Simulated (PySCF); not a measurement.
C4H4N2, triplet, geometry from GFN2-xTB (a higher spin typed on purpose: for a closed-shell molecule this is an excited state); PySCF with PBE0/6-31G.

A correct input:

The PySCF input:
```python
from pyscf import gto, scf, dft

mol = gto.Mole()
mol.atom = '''
    C    -1.373185    0.082163   -0.001006
    C    -0.721406   -1.137429   -0.012564
    N     0.654013   -1.174912   -0.011100
    C     1.359368   -0.081336    0.000995
    N     0.789428    1.088545    0.012157
    C    -0.580649    1.215336    0.011611
    H    -2.449938    0.146589   -0.001794
    H    -1.226787   -2.086228   -0.022915
    H     2.437167   -0.145825    0.001785
    H    -0.969304    2.217628    0.021307
'''
mol.basis = '6-31g'
mol.charge = 0
mol.spin = 2
mol.verbose = 4
mol.build()

mf = dft.UKS(mol)
mf.xc = 'pbe0'
mf.kernel()
```

It converges to -263.79825 Eh.

Edit:
```diff
 mf = dft.UKS(mol)
-mf.xc = 'pbe0'
+mf.xc = '0.25*HF + 0.75*PBE + PBE'
 mf.kernel()
```

Predict the outcome of the edited job.

The text has no comma between exchange and correlation. The run ends without an error, but with the wrong result: -300.83325 Eh against -263.79825 Eh for the correct input (-37.04 Eh). Signs: functional in use 0.25*HF + 0.75*PBE + PBE in place of pbe0.

Edit:
```diff
 mf = dft.UKS(mol)
-mf.xc = 'pbe0'
+mf.xc = '0.25*HF + PBE, PBE'
 mf.kernel()
```

Predict the outcome of the edited job.

The exchange weights add up to more than one. The run ends without an error, but with the wrong result: -272.66474 Eh against -263.79825 Eh for the correct input (-8.87 Eh). Signs: functional in use 0.25*HF + PBE, PBE in place of pbe0; <S^2> 2.06 in place of 2.03.
